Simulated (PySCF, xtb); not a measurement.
B(H)(F)2(OH2) (BF₂H₃O), SMILES FBF.O (of its parts, which are bonded in the computed structure), neutral, multiplicity 1.

Harmonic wavenumbers (cm⁻¹) from xtb with GFN2-xTB at its own minimum, in rising order: 113, 298, 310, 429, 486, 665, 749, 907, 987, 1027, 1149, 1428, 2628, 3483, 3493.

Problem. What does PBE-D3(BJ)/def2-SVP run with PySCF 2.14.0 give at its own minimum? (An estimate is asked for; the answer gives what the named calculation found.)

Solution. 185, 265, 272, 447, 499, 680, 690, 989, 1038, 1068, 1300, 1567, 2568, 3614, 3710. Paired by order, the mean absolute difference is 75 cm⁻¹ and the zero-point energies are 25.9 and 27.0 kcal/mol.
